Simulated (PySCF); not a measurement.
Input for PySCF:
```python
from pyscf import gto, scf, dft, solvent

mol = gto.M(
    atom='''
Ge    0.036257   -0.024283    0.335109
F     0.806332    1.547923   -0.580926
F    -0.935245   -1.461585   -0.610573
''',
    basis='def2-svp',
    charge=0,
    spin=2,
    verbose=4,
)

mf = dft.UKS(mol)
mf.xc = 'b3lyp'
mf = mf.PCM()
mf.with_solvent.method = 'IEF-PCM'
mf.with_solvent.eps = 2.3741
mf.with_solvent.r_probe = 0.5
mf.kernel()
```

**Question.** What does this run give for the dipole moment, total energy, HOMO energy, <S^2>, Mulliken (on the basis functions themselves) charges in atom order?

**Answer.** 
```json
{
 "dipole_moment": "2.27 D",
 "total_energy": "-2276.226986 Ha",
 "HOMO energy": "-5.43 eV",
 "<S^2>": "2.009",
 "Mulliken (on the basis functions themselves) charges in atom order": "Ge1 0.65, F2 -0.33, F3 -0.33"
}
```

These values belong to triplet GeF2 at a GFN2-xTB geometry. The triplet is an excited state: the ground state of GeF2 is a closed-shell singlet. The HOMO is that of the alpha electrons.
